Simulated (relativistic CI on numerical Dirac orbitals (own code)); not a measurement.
What each ingredient does to the levels of Bh46+

Base calculation: Dirac-Coulomb-Breit CI, orbitals from a KLI potential per configuration, model QED (radiative potential, 1s self-energy scaled to tabulated hydrogen-like ionisation energies), unscaled Slater integrals.

CI space (outside the closed core [Kr]): 4d10 4f14 5s, 4d10 4f14 5p, 4d10 4f14 5d, 4d10 4f13 5s2, 4d10 4f14 5f, 4d10 4f14 5g, 4d10 4f13 5s 5p, 4d10 4f14 6s, 4d10 4f13 5s 5d, 4d9 4f14 5s2, 4d10 4f14 6p, 4d10 4f13 5s 5f, 4d10 4f14 6d, 4d9 4f14 5s 5p, 4d10 4f13 5s 6s, 4d10 4f14 6f, 4d10 4f13 5s 5g. Double excitations out of closed p, d and f shells are left out; levels of such configurations are missing from the list, as are those of other unlisted configurations, and high levels can miss mixing partners.

Variants: (1) valence Slater integrals scaled by 0.9. Shifts of the energy above 4d10 4f14 5s 2S_1/2, in eV, for the lowest level and the first level of each name with at least 55 % of one term (blank where a level changes its place among those of its configuration and J or its character, or is not in the variant):

| Level | Base | Δ(1) |
| --- | --- | --- |
| 4d10 4f14 5s 2S_1/2 | 0.000 | 0.000 |
| 4d10 4f14 5p 2P°_1/2 | 101.865 | +0.070 |
| 4d10 4f14 5p 2P°_3/2 | 306.687 | +0.065 |
| 4d10 4f13 5s2 2F°_7/2 | 341.426 | +0.076 |
| 4d10 4f13 5s2 2F°_5/2 | 370.315 | +0.060 |
| 4d10 4f13 5s 5p 4G_5/2 | 460.943 | +0.800 |
| 4d10 4f14 5d 2D_3/2 | 461.205 | +0.052 |
| 4d10 4f14 5d 2D_5/2 | 497.674 | -0.001 |
| 4d10 4f13 5s 5p 4G_11/2 | 638.066 | +0.648 |
| 4d10 4f13 5s 5p 2D_3/2 | 640.078 | +0.472 |
| 4d10 4f13 5s 5p 4F_9/2 | 641.861 | +0.272 |
| 4d10 4f13 5s 5p 4D_1/2 | 665.411 | +0.808 |
| 4d10 4f13 5s 5p 4D_3/2 | 667.624 | +0.571 |
| 4d10 4f13 5s 5p 2F_5/2 | 685.177 | -1.239 |

At this charge energies of transitions that change n are usually good to better than 1 %, and those within a shell (Δn = 0) to a few per cent.

Ionisation energy from the two ground configurations alone: base 2129.08 eV.

LS names give the leading component of a level, which can be under half, so a name can repeat, a term be missing and a line seem to break the LS rules.

Two timed runs behind this took 0.95 s of wall time each, on one thread of Intel Xeon 6975P-C (Granite Rapids). The hosts were shared, so the times are rough.
